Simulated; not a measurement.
Computed with an electronic-structure code on PBE0-D4/def2-TZVP structures; ΔE is electronic, products minus reactants. CCSD(T)/CBS adds triple-zeta CCSD(T) − MP2 to the extrapolated MP2 energy (def2 sets, frozen cores). This one scheme is used for every species. DFT in def2-TZVPP. B3LYP here is the variant with VWN-RPA as its local correlation; programs differ in this. One conformer a species, not always the lowest.

Consider the ligand exchange at the Si–C bond: `N[SiH2]CCF` + `OBF` → `N[SiH2]OBF` + `CCF`.

`N[SiH2]CCF`:

Cartesian coordinates in Å:
```
N 1.377 -0.880 -1.696
Si -0.114 -0.524 -0.918
C 0.241 0.464 0.638
C -0.984 0.803 1.443
F -0.638 1.501 2.593
H 2.088 -1.410 -1.217
H 1.379 -1.094 -2.680
H -0.927 -1.716 -0.522
H -0.924 0.260 -1.889
H 0.767 1.378 0.349
H 0.929 -0.122 1.259
H -1.520 -0.097 1.762
H -1.674 1.438 0.878
```

`OBF`:

Z-matrix (Å, degrees):
```
B
O 1 1.344
F 1 1.332 2 120.3
H 1 1.192 2 120.1 3 -180.0
H 2 0.963 1 113.4 3 -0.0
```

`N[SiH2]OBF`:

```xyz
10

N    -1.102    1.477    0.912
Si   -0.027    0.730   -0.168
O     0.124   -0.909    0.107
B     0.821   -1.901   -0.459
F     1.622   -1.653   -1.497
H    -2.099    1.377    0.815
H    -0.841    1.669    1.865
H     1.311    1.333    0.023
H    -0.558    0.899   -1.539
H     0.749   -3.024   -0.059
```

`CCF`:

Cartesian coordinates in Å:
```
C -0.346 -0.091 -0.681
C 0.349 0.153 0.629
F 0.237 -0.964 1.443
H -0.255 0.792 -1.320
H -1.407 -0.295 -0.525
H 0.099 -0.940 -1.203
H -0.093 0.996 1.169
H 1.416 0.349 0.489
```

| level | ΔE (kJ/mol) | difference from CCSD(T)/CBS |
| --- | --- | --- |
| PBE-D4 | -100.7 | 13.5 |
| r2SCAN-D4 | -112.9 | 1.3 |
| PBE0-D4 | -105.3 | 8.9 |
| B2PLYP | -119.1 | -4.9 |
| PBE | -102.6 | 11.6 |
| r2SCAN | -113.5 | 0.7 |
| PBE0 | -107.0 | 7.2 |
| B3LYP | -119.4 | -5.2 |
| HF/def2-TZVPP | -135.7 | -21.5 |
| MP2/def2-TZVPP | -114.3 | -0.1 |
| SCS-MP2/def2-TZVPP | -118.5 | -4.3 |
| CCSD(T)/def2-TZVPP | -113.6 | 0.6 |
| HF/def2-QZVPP | -137.4 | -23.2 |
| SCS-MP2/def2-QZVPP | -119.3 | -5.1 |
| HF/CBS(def2) | -137.6 | -23.4 |
| MP2/CBS(def2) | -114.9 | -0.7 |
| CCSD(T)/CBS | -114.2 | 0 |

Largest T1 diagnostic among the species: 0.013.

From PBE to PBE0 (25 % exact exchange), in def2-TZVPP and without D4, ΔE moves by −4.4 kJ/mol. In def2-TZVPP, CCSD(T) changes the Hartree–Fock value by +22.1 kJ/mol (the triples alone add +2.8 kJ/mol) and MP2 changes it by +21.4 kJ/mol.

CCSD(T)/CBS has its own doubt, a few kJ/mol and more with outer-core shells, so smaller differences from it don't rank the levels.

Wall-clock times of runs on species here (5 to 13 atoms): PBE-D4/def2-TZVPP single point (4 runs), 1.6 to 3.3 s each on 2 to 4 threads; PBE0-D4/def2-TZVPP single point (4 runs), 1.6 to 3.6 s each on 2 to 4 threads; PBE0-D4/def2-TZVP relaxation (4 runs), 9.5 s to 2.7 min each on 2 to 4 threads; MP2/def2-QZVPP single point (3 runs), 10 to 32 s each on 2 to 4 threads; CCSD(T)/def2-QZVPP single point, 80 s on 2 threads; CCSD(T)/def2-TZVPP single point (4 runs), 9.5 s to 4.6 min each on 2 to 4 threads. They ran on Arm Neoverse N1 or Arm Neoverse V1 (where recorded). Some hosts were shared, so the times are rough. The program was a development build.
